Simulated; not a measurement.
Born–Oppenheimer molecular dynamics of CH8BNO (12 atoms, charge 0, multiplicity 1). It starts at the highest image of a converged band. Of that band: Neighbouring images differ by up to 1.5 eV, so the band resolves the path poorly. A vibrational analysis at the climbing image gives one clearly imaginary mode, 1840i cm⁻¹: a first-order saddle point.

The calculation used RHF/6-31G* in the program.

```yaml
ensemble: NVE (velocity Verlet)
time_step: 0.5 fs
steps_asked: 200
starting_velocities_drawn_for: 300 K
seed: 8176
```

Frames 0.5 fs apart, positions in Å.

Velocities at 45 fs (Å/ps):

```
B -1.00 8.41 -0.54
N 4.67 -9.87 8.65
H 10.55 -23.63 13.83
H 11.69 26.68 20.26
H -17.91 14.62 24.45
H 31.29 27.76 12.35
O -3.04 -1.80 -6.59
C -4.90 6.91 -4.63
H 5.88 10.04 -6.74
H 0.92 -4.54 -3.47
H 7.79 -9.11 5.11
H 2.28 -48.51 -20.44
```

```xyz
12
Properties=species:S:1:pos:R:3 time_fs=45 energy_less_start_eV=-0.330 T=557
B -0.369 0.422 0.448
N 0.452 -0.193 2.189
H 0.438 -1.198 2.313
H 1.462 -0.245 2.226
H 0.354 -0.405 -0.129
H -1.433 -0.201 0.699
O -0.323 1.830 0.109
C -1.570 2.562 0.036
H -1.683 2.867 -1.006
H -2.425 1.933 0.335
H -1.559 3.476 0.683
H 0.207 0.306 3.118
12
Properties=species:S:1:pos:R:3 time_fs=45.5 energy_less_start_eV=-0.455 T=652
B -0.370 0.426 0.447
N 0.454 -0.198 2.194
H 0.441 -1.210 2.320
H 1.468 -0.230 2.236
H 0.345 -0.396 -0.117
H -1.417 -0.185 0.705
O -0.325 1.829 0.106
C -1.572 2.566 0.034
H -1.680 2.872 -1.009
H -2.424 1.931 0.333
H -1.555 3.470 0.685
H 0.209 0.280 3.104
12
Properties=species:S:1:pos:R:3 time_fs=46 energy_less_start_eV=-0.571 T=740
B -0.371 0.430 0.447
N 0.457 -0.203 2.199
H 0.439 -1.221 2.327
H 1.475 -0.210 2.244
H 0.337 -0.384 -0.105
H -1.400 -0.167 0.710
O -0.327 1.828 0.103
C -1.575 2.569 0.032
H -1.678 2.877 -1.011
H -2.422 1.931 0.331
H -1.550 3.462 0.685
H 0.210 0.250 3.087
12
Properties=species:S:1:pos:R:3 time_fs=46.5 energy_less_start_eV=-0.643 T=794
B -0.371 0.434 0.446
N 0.460 -0.208 2.204
H 0.433 -1.230 2.334
H 1.481 -0.188 2.250
H 0.329 -0.371 -0.094
H -1.384 -0.146 0.716
O -0.329 1.826 0.100
C -1.577 2.572 0.030
H -1.676 2.882 -1.012
H -2.418 1.931 0.328
H -1.545 3.453 0.684
H 0.211 0.219 3.068
12
Properties=species:S:1:pos:R:3 time_fs=47 energy_less_start_eV=-0.652 T=801
B -0.372 0.438 0.445
N 0.464 -0.213 2.209
H 0.424 -1.237 2.340
H 1.486 -0.163 2.255
H 0.323 -0.356 -0.084
H -1.369 -0.124 0.723
O -0.331 1.825 0.098
C -1.578 2.575 0.028
H -1.675 2.888 -1.012
H -2.413 1.933 0.324
H -1.540 3.442 0.683
H 0.211 0.188 3.050
12
Properties=species:S:1:pos:R:3 time_fs=47.5 energy_less_start_eV=-0.612 T=773
B -0.373 0.442 0.444
N 0.468 -0.218 2.215
H 0.412 -1.241 2.344
H 1.490 -0.135 2.258
H 0.319 -0.340 -0.076
H -1.357 -0.100 0.729
O -0.333 1.823 0.095
C -1.580 2.578 0.025
H -1.675 2.893 -1.011
H -2.408 1.935 0.319
H -1.534 3.432 0.681
H 0.208 0.160 3.036
12
Properties=species:S:1:pos:R:3 time_fs=48 energy_less_start_eV=-0.573 T=745
B -0.374 0.446 0.442
N 0.472 -0.224 2.220
H 0.398 -1.242 2.348
H 1.492 -0.107 2.260
H 0.317 -0.324 -0.070
H -1.348 -0.076 0.737
O -0.336 1.821 0.093
C -1.581 2.580 0.023
H -1.675 2.899 -1.009
H -2.403 1.938 0.315
H -1.528 3.421 0.680
H 0.201 0.135 3.031
12
Properties=species:S:1:pos:R:3 time_fs=48.5 energy_less_start_eV=-0.582 T=753
B -0.375 0.450 0.441
N 0.478 -0.231 2.224
H 0.382 -1.242 2.350
H 1.492 -0.078 2.261
H 0.318 -0.309 -0.066
H -1.343 -0.053 0.745
O -0.339 1.819 0.090
C -1.581 2.582 0.021
H -1.675 2.905 -1.007
H -2.398 1.942 0.309
H -1.521 3.412 0.679
H 0.190 0.115 3.035
12
Properties=species:S:1:pos:R:3 time_fs=49 energy_less_start_eV=-0.647 T=801
B -0.375 0.455 0.439
N 0.483 -0.237 2.228
H 0.367 -1.239 2.351
H 1.490 -0.049 2.260
H 0.322 -0.294 -0.064
H -1.344 -0.030 0.755
O -0.342 1.817 0.088
C -1.582 2.584 0.019
H -1.676 2.911 -1.004
H -2.394 1.946 0.304
H -1.515 3.404 0.679
H 0.174 0.100 3.050
12
Properties=species:S:1:pos:R:3 time_fs=49.5 energy_less_start_eV=-0.730 T=863
B -0.376 0.460 0.437
N 0.489 -0.244 2.232
H 0.351 -1.236 2.349
H 1.486 -0.021 2.259
H 0.330 -0.280 -0.066
H -1.349 -0.008 0.766
O -0.345 1.814 0.086
C -1.582 2.585 0.017
H -1.678 2.918 -1.002
H -2.391 1.949 0.298
H -1.508 3.399 0.680
H 0.154 0.090 3.072
12
Properties=species:S:1:pos:R:3 time_fs=50 energy_less_start_eV=-0.786 T=905
B -0.377 0.466 0.435
N 0.496 -0.251 2.235
H 0.337 -1.232 2.346
H 1.480 0.006 2.257
H 0.341 -0.268 -0.070
H -1.360 0.013 0.778
O -0.348 1.812 0.084
C -1.581 2.586 0.014
H -1.680 2.925 -1.000
H -2.390 1.953 0.293
H -1.502 3.396 0.683
H 0.132 0.083 3.099
12
Properties=species:S:1:pos:R:3 time_fs=50.5 energy_less_start_eV=-0.792 T=910
B -0.377 0.471 0.433
N 0.502 -0.258 2.239
H 0.324 -1.230 2.341
H 1.474 0.031 2.255
H 0.354 -0.257 -0.076
H -1.375 0.032 0.792
O -0.351 1.810 0.082
C -1.580 2.586 0.012
H -1.683 2.933 -0.999
H -2.390 1.956 0.288
H -1.495 3.396 0.688
H 0.108 0.077 3.126
```

Of the whole run (100 fs, mean temperature of the second half 804 K): The conserved energy stayed within 0.52 meV per atom of its start (net change -0.11 meV per atom), so the integration is sound. The kinetic energy rose, since the run started high on the potential surface and went downhill. It ends in pieces (CH5BO + H3N), so much of that is their flight and rotation, not heat. A run of 0.1 ps of so small a system gives no equilibrium averages. The orbitals stay closed-shell, which can raise the energy where a bond breaks towards radicals; this wasn't checked here.

Time of the run: 3.2 min on 1 thread of Arm Neoverse V2, with other jobs on the host, peak memory 0.15 GiB.
